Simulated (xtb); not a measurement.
H$_{5}$B$_{3}$N$_{3}$, charge +1, singlet, from a rough starting geometry (a state made from the parent by changing its charge); GFN2-xTB (xtb).

The xtb input:
```
$ xtb mol.xyz --gfn 2 --chrg 1 --opt vtight --json

# file mol.xyz
11

B     -0.48397661     1.33956543    -0.15409898
N     -1.47955045     0.49994419     0.08251292
B     -0.99563656    -0.83693707     0.19421322
N      0.30932639    -1.08011962     0.08889482
B      1.34945623    -0.05728999    -0.15587230
N      0.84125496     1.35173984    -0.24278785
H     -2.50122497     0.69975846     0.15098224
H     -1.79533884    -1.69742523     0.39629962
H      0.70086080    -2.04432007     0.18545448
H      2.50388209    -0.26772176    -0.24394206
H      1.59717843     2.03580377    -0.41278479
```

Output, abridged:

```
   ID    Z sym.   atoms
    1    5 B      1, 3, 5
    2    7 N      2, 4, 6
    3    1 H      7-11

           -------------------------------------------------
          |                Calculation Setup                |
           -------------------------------------------------

           -------------------------------------------------
          |                 G F N 2 - x T B                 |
           -------------------------------------------------

          ...................................................
          :                      SETUP                      :
          :.................................................:
          :  # basis functions                  29          :
          :  # atomic orbitals                  29          :
          :  # shells                           17          :
          :  # electrons                        28          :
          :  max. iterations                   250          :
          :  Hamiltonian                  GFN2-xTB          :
          :  restarted?                      false          :
          :  GBSA solvation                  false          :
          :  PC potential                    false          :
          :  electronic temp.          300.0000000     K    :
          :  accuracy                    1.0000000          :
          :  -> integral cutoff          0.2500000E+02      :
          :  -> integral neglect         0.1000000E-07      :
          :  -> SCF convergence          0.1000000E-05 Eh   :
          :  -> wf. convergence          0.1000000E-03 e    :
          :  Broyden damping             0.4000000          :
          :  net charge                          1          :
          :  unpaired electrons                  0          :
          ...................................................

 iter      E             dE          RMSdq      gap      omega  full diag
   1    -14.8538886 -0.148539E+02  0.110E+01    4.90       0.0  T
   2    -14.9138684 -0.599798E-01  0.678E+00    3.28       1.0  T
   3    -14.8563591  0.575093E-01  0.241E+00    4.83       1.0  T
   4    -14.9376805 -0.813214E-01  0.905E-01    3.24       1.0  T
   5    -14.9401652 -0.248472E-02  0.407E-01    3.63       1.0  T
   6    -14.9399574  0.207814E-03  0.229E-01    3.57       1.0  T
   7    -14.9406305 -0.673102E-03  0.447E-02    3.59       1.0  T
   8    -14.9406363 -0.585744E-05  0.218E-02    3.60       1.4  T
   9    -14.9406399 -0.351376E-05  0.857E-03    3.59       3.5  T
  10    -14.9406397  0.134591E-06  0.746E-03    3.59       4.0  T
  11    -14.9406403 -0.630094E-06  0.131E-03    3.59      23.0  T
  12    -14.9406404 -0.169543E-07  0.245E-04    3.59     123.3  T
  13    -14.9406404 -0.103331E-10  0.822E-05    3.59     366.7  T

   *** convergence criteria satisfied after 13 iterations ***

         :::::::::::::::::::::::::::::::::::::::::::::::::::::
         ::                     SUMMARY                     ::
         :::::::::::::::::::::::::::::::::::::::::::::::::::::
         :: total energy             -14.732369031248 Eh    ::
         :: gradient norm              0.149989231200 Eh/a0 ::
         :: HOMO-LUMO gap              3.592580968532 eV    ::
         ::.................................................::
         :: SCC energy               -14.940636091407 Eh    ::
         :: -> isotropic ES            0.151460472313 Eh    ::
         :: -> anisotropic ES         -0.003569096263 Eh    ::
         :: -> anisotropic XC          0.004394281498 Eh    ::
         :: -> dispersion             -0.005579085231 Eh    ::
         :: repulsion energy           0.208267060159 Eh    ::
         :: add. restraining           0.000000000000 Eh    ::
         :: total charge               1.000000000000 e     ::
         :::::::::::::::::::::::::::::::::::::::::::::::::::::

      -----------------------------------------------------------
     |                   =====================                   |
[...]
 * total energy  :   -14.7323690 Eh     change       -0.3875655E-10 Eh
 * total energy  :   -14.7429649 Eh     change       -0.1059584E-01 Eh
 * total energy  :   -14.7450597 Eh     change       -0.2094799E-02 Eh
 * total energy  :   -14.7452662 Eh     change       -0.2065411E-03 Eh
 * total energy  :   -14.7453465 Eh     change       -0.8032124E-04 Eh
 * total energy  :   -14.7453596 Eh     change       -0.1307808E-04 Eh
 * total energy  :   -14.7453652 Eh     change       -0.5549511E-05 Eh
 * total energy  :   -14.7453665 Eh     change       -0.1363074E-05 Eh
 * total energy  :   -14.7453669 Eh     change       -0.3573128E-06 Eh
 * total energy  :   -14.7453669 Eh     change       -0.1206369E-07 Eh
   *** GEOMETRY OPTIMIZATION CONVERGED AFTER 10 ITERATIONS ***
         :: total energy             -14.745366896427 Eh    ::
[...]
        14        2.0000           -0.6074267             -16.5289 (HOMO)
        15                         -0.4711706             -12.8212 (LUMO)
        16                         -0.4099289             -11.1547
        17                         -0.3952872             -10.7563
        18                         -0.3054247              -8.3110
        19                         -0.1769501              -4.8151
        20                         -0.0783282              -2.1314
        21                         -0.0586198              -1.5951
        22                          0.0239959               0.6530
        23                          0.0930211               2.5312
        24                          0.1304812               3.5506
        25                          0.2220140               6.0413
       ...                                ...                  ...
        29                          0.5762205              15.6798
      -------------------------------------------------------------
                  HL-Gap            0.1362560 Eh            3.7077 eV
             Fermi-level           -0.5392987 Eh          -14.6751 eV

     #   Z          covCN         q      C6AA      α(0)
     1   5 B        1.882     0.389    32.729    12.046
     2   7 N        2.540    -0.207    25.540     7.505
     3   5 B        2.727     0.277    17.309     6.970
     4   7 N        2.542    -0.243    26.376     7.627
     5   5 B        2.727     0.277    17.309     6.970
     6   7 N        2.540    -0.207    25.540     7.505
     7   1 H        0.860     0.246     0.900     1.486
     8   1 H        0.942    -0.003     3.101     2.753
     9   1 H        0.860     0.228     0.974     1.546
    10   1 H        0.942    -0.003     3.101     2.753
    11   1 H        0.860     0.246     0.900     1.486

 Mol. C6AA /au·bohr⁶  :       1259.156688
 Mol. C8AA /au·bohr⁸  :      32893.483175
 Mol. α(0) /au        :         58.647086

Wiberg/Mayer (AO) data.
largest (>0.10) Wiberg bond orders for each atom

 ---------------------------------------------------------------------------
     #   Z sym  total        # sym  WBO       # sym  WBO       # sym  WBO
 ---------------------------------------------------------------------------
     1   5 B    3.334 --     6 N    1.546     2 N    1.546
     2   7 N    3.560 --     1 B    1.546     3 B    0.979     7 H    0.907
     3   5 B    3.400 --     4 N    1.289     2 N    0.979     8 H    0.964
     4   7 N    3.565 --     5 B    1.289     3 B    1.289     9 H    0.919
     5   5 B    3.400 --     4 N    1.289     6 N    0.979    10 H    0.964
     6   7 N    3.560 --     1 B    1.546     5 B    0.979    11 H    0.907
     7   1 H    0.940 --     2 N    0.907
     8   1 H    1.000 --     3 B    0.964
     9   1 H    0.948 --     4 N    0.919
    10   1 H    1.000 --     5 B    0.964
    11   1 H    0.940 --     6 N    0.907
 ---------------------------------------------------------------------------

Topologies differ in total number of bonds
Writing topology from bond orders to xtbtopo.mol

molecular dipole:
                 x           y           z       tot (Debye)
 q only:       -0.234       0.693      -0.083
   full:       -0.453       1.327      -0.140       3.582
molecular quadrupole (traceless):
                xx          xy          yy          xz          yz          zz
 q only:        4.376       0.040       3.802      -1.313      -1.571      -8.179
  q+dip:        5.481      -0.164       5.302      -1.670      -2.096     -10.783
   full:        2.497      -1.455       5.838      -0.941      -1.710      -8.335

optimized geometry written to: xtbopt.xyz

           -------------------------------------------------
          | TOTAL ENERGY              -14.745366896427 Eh   |
          | GRADIENT NORM               0.000045268988 Eh/α |
          | HOMO-LUMO GAP               3.707715356955 eV   |
           -------------------------------------------------
```
